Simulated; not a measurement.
Results of a calculation; reference values are marked as such.
Effect of the nuclear size on neutral copernicium, [Rn] 5f14 6d10 7s2. Code: a radial shooting solver on a logarithmic mesh with Libxc functionals. Model: Dirac Kohn-Sham, LDA (Slater exchange, Perdew-Wang correlation), spin-unpolarised, spherical densities, finite nucleus; Fermi nuclear charge, rms radius 6.07 fm. The rms radius is varied about that value; shifts are against it.

| rms radius (fm) | total energy shift (eV) | density at nucleus (e/bohr^3) | 1s1/2 shift (meV) | 2s1/2 shift (meV) | 6s1/2 shift (meV) | 6p1/2 shift (meV) | 7s1/2 shift (meV) | 6d5/2 shift (meV) | 7p1/2 (empty) shift (meV) |
|---|---|---|---|---|---|---|---|---|---|
| 5.0698 | -835 | 4.115e+07 | -297000 | -63400 | -316 | -41.1 | -31.5 | 12.6 | 1.41 |
| 5.5798 | -411 | 3.765e+07 | -146000 | -31200 | -156 | -20.3 | -15.5 | 6.21 | 0.690 |
| 6.0716 | 0 | 3.482e+07 | 0.000 | 0.000 | 0.000 | 0.000 | 0.000 | 0.000 | 0.000 |
| 6.6545 | 491 | 3.198e+07 | 175000 | 37200 | 185 | 24.4 | 18.4 | -7.42 | -0.817 |
| 7.3284 | 1060 | 2.923e+07 | 379000 | 80400 | 401 | 53.0 | 39.8 | -16.1 | -1.76 |

Slopes of the eigenvalues against <r^2> in GHz/fm^2, as finite differences over the two radii next to the reference (eigenvalue slopes, not the field-shift constants of lines): 1s1/2 5910000, 2s1/2 1260000, 6s1/2 6270, 6p1/2 823, 7s1/2 624, 6d5/2 -251, 7p1/2 (empty) -27.7.

Cost: 5 timed runs behind this took 0.25 s of wall time each, on one thread (processor not recorded).
